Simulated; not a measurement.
System: NH4 (charge 0, doublet). SMILES: N.[H]
Coordinates optimised at B3LYP-D3(BJ)/def2-TZVP:
```
N
H 1 1.0127
H 1 1.0127 2 108.29
H 1 1.0127 2 108.29 3 -117.21
H 3 2.3974 1 87.35 2 -58.60
```
Charge 0, spin multiplicity 2.

Property: atomisation energy (electronic, to ground-state atoms), in kJ/mol. Valence correlation only, unless marked. UHF or UKS for open shells. No spin-orbit coupling. No relativistic terms. The coupled-cluster limit lacks core correlation, which all-electron functionals hold. CBS(X,Y): correlation extrapolated as X^-3; Hartree-Fock from the larger set.

| level | program | atomisation energy (kJ/mol) |
|---|---|---|
| BLYP-D3(BJ)/def2-TZVPD | unnamed code + dftd3 | 1266.6 |

Q: Predict the CCSD(T)/CBS(def2-TZVPPD,def2-QZVPPD) result.

A: 1242.4 kJ/mol, so BLYP-D3(BJ)/def2-TZVPD differs from it by 24.2 kJ/mol.
